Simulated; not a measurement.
Gas-phase electronic energies from the program, PBE0-D4/def2-TZVP geometries. CCSD(T)/CBS is the MP2 limit (def2-TZVPP, def2-QZVPP) plus CCSD(T) − MP2 in def2-TZVPP, frozen cores. This one scheme is used for every species. DFT in def2-TZVPP. One conformer a species, not always the lowest.

Consider the formal exchange of groups at the Si–B bond: `B[SiH2]B[SiH](F)F` + ethylene → `C=C[SiH](F)F` + `B[SiH2]B`.

```json
{"species": "`B[SiH2]B[SiH](F)F`", "PBE energy (Eh)": "-831.56378"}
{"species": "`C=C`", "PBE energy (Eh)": "-78.50160"}
{"species": "`C=C[SiH](F)F`", "PBE energy (Eh)": "-567.59265"}
{"species": "`B[SiH2]B`", "PBE energy (Eh)": "-342.47956"}
```

Task: Work out ΔE.

Result: ΔE = (-567.59265) + (-342.47956) − (-831.56378) − (-78.50160) = -0.00683 Eh = -17.9 kJ/mol. CCSD(T)/CBS gives -27.2 kJ/mol.

Largest T1 diagnostic among the species: 0.015.

From PBE to PBE0 (25 % exact exchange), in def2-TZVPP and without D4, ΔE moves by −4.6 kJ/mol. Leaving LDA and LC-ωPBE aside and taking each functional with its dispersion term where it has one, the values, not all of them listed here, spread over 13.4 kJ/mol, from ωB97M-V to PBE-D4.

Wall-clock times of runs on species here (6 to 12 atoms): LC-wPBE/def2-TZVPP single point (3 runs), 0.65 to 2.8 s each; PBE0-D4/def2-TZVP vibrational analysis (4 runs), 12 s to 3.5 min each. They ran on 2 to 4 threads of various AMD EPYC, Arm Neoverse and Intel Xeon processors (where recorded). Some hosts were shared with other jobs. The program was a development build.
